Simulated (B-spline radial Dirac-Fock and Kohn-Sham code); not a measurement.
Model: independent-particle radiative and Coulomb Auger rates from relativistic LDA hole-state orbitals, with Dirac-Fock energies. Program: an atomic code on a B-spline grid. Free neutral atoms.

Problem. Order these holes by natural width, smallest first.
A. Zn K (1s)
B. Fl M4 (3d3/2)
C. I L3 (2p3/2)
D. Rf M5 (3d5/2)
E. B K (1s)

Solution. E (0.0429 eV), A (1.59 eV), C (2.73 eV), D (5.20 eV), B (7.00 eV).

Values without a named source are computed, but for edge energies of neutral atoms, which are taken from tables.
